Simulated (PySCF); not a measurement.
**Level dependence for `C[Se](C)=O`, C2H6OSe**

Geometry:
| atom | x (Å) | y (Å) | z (Å) |
| --- | --- | --- | --- |
| C1 | -0.926 | 1.106 | 0.153 |
| Se2 | -0.777 | -0.823 | -0.115 |
| C3 | 1.140 | -0.764 | -0.480 |
| O4 | -0.880 | -1.436 | 1.401 |
| H5 | -1.978 | 1.324 | 0.379 |
| H6 | -0.603 | 1.657 | -0.742 |
| H7 | -0.302 | 1.350 | 1.023 |
| H8 | 1.631 | -0.327 | 0.402 |
| H9 | 1.474 | -1.801 | -0.612 |
| H10 | 1.344 | -0.179 | -1.389 |

Two-component X2C with spin–orbit coupling, PySCF, PBE0-D3(BJ)/def2-SVP geometry. At PBE0/pcSseg-1 (x2c-TZVPall-2c with free s on Se), spin–orbit X2C: σ(Se, atom 2), ppm = 1213; σ(C1), ppm = 148.2; Vzz(Se, atom 2), au = -3.707.

How do these values move with PBE0/pcJ-1 (dyall-v2z on Se), spin–orbit X2C; PBE/pcJ-1 (dyall-v2z on Se), spin–orbit X2C; PBE0/pcJ-2 (dyall-v3z on Se), spin–orbit X2C; B3LYP/pcJ-1 (dyall-v2z on Se), spin–orbit X2C; BHandHLYP/pcJ-1 (dyall-v2z on Se), spin–orbit X2C; KT2/pcJ-1 (dyall-v2z on Se), spin–orbit X2C?

Answers


```json
{"level": "PBE0/pcJ-1 (dyall-v2z on Se), spin–orbit X2C", "σ(Se, atom 2), ppm": "1207", "σ(C1), ppm": "149.5", "Vzz(Se, atom 2), au": "-3.771", "basis functions": "224"}
{"level": "PBE/pcJ-1 (dyall-v2z on Se), spin–orbit X2C", "σ(Se, atom 2), ppm": "1104", "σ(C1), ppm": "142.1", "Vzz(Se, atom 2), au": "-3.419", "basis functions": "224"}
{"level": "PBE0/pcJ-2 (dyall-v3z on Se), spin–orbit X2C", "σ(Se, atom 2), ppm": "1186", "σ(C1), ppm": "148.5", "Vzz(Se, atom 2), au": "-3.704", "basis functions": "425"}
{"level": "B3LYP/pcJ-1 (dyall-v2z on Se), spin–orbit X2C", "σ(Se, atom 2), ppm": "1132", "σ(C1), ppm": "143.1", "Vzz(Se, atom 2), au": "-3.718", "basis functions": "224"}
{"level": "BHandHLYP/pcJ-1 (dyall-v2z on Se), spin–orbit X2C", "σ(Se, atom 2), ppm": "1265", "σ(C1), ppm": "151.6", "Vzz(Se, atom 2), au": "-4.099", "basis functions": "224"}
{"level": "KT2/pcJ-1 (dyall-v2z on Se), spin–orbit X2C", "σ(Se, atom 2), ppm": "1202", "σ(C1), ppm": "150.6", "Vzz(Se, atom 2), au": "-3.332", "basis functions": "224"}
```

σ(Se, atom 2), ppm: from 1104 (PBE/pcJ-1 (dyall-v2z on Se), spin–orbit X2C) to 1265 (BHandHLYP/pcJ-1 (dyall-v2z on Se), spin–orbit X2C). σ(C1), ppm: from 142.1 (PBE/pcJ-1 (dyall-v2z on Se), spin–orbit X2C) to 151.6 (BHandHLYP/pcJ-1 (dyall-v2z on Se), spin–orbit X2C). Vzz(Se, atom 2), au: from -4.099 (BHandHLYP/pcJ-1 (dyall-v2z on Se), spin–orbit X2C) to -3.332 (KT2/pcJ-1 (dyall-v2z on Se), spin–orbit X2C).

Run times: 7 timed runs behind this (inputs of 10 atoms) took 38 s to 6.1 min of wall time each (median 93 s), on one thread of Arm Neoverse V1 or Intel Xeon Platinum 8259CL. For example: KT2/pcJ-1 Se:dyall-v2z NMR shielding, 38 s; PBE/pcJ-1 Se:dyall-v2z NMR shielding, 47 s; PBE0/pcJ-1 Se:dyall-v2z NMR shielding, 93 s; B3LYP/pcJ-1 Se:dyall-v2z NMR shielding, 95 s; BHandHLYP/pcJ-1 Se:dyall-v2z NMR shielding, 1.7 min; PBE0/pcJ-2 Se:dyall-v3z NMR shielding, 6.1 min. The times give a sense of scale, and aren't a controlled comparison. The hosts were shared with other jobs, which can slow a run.
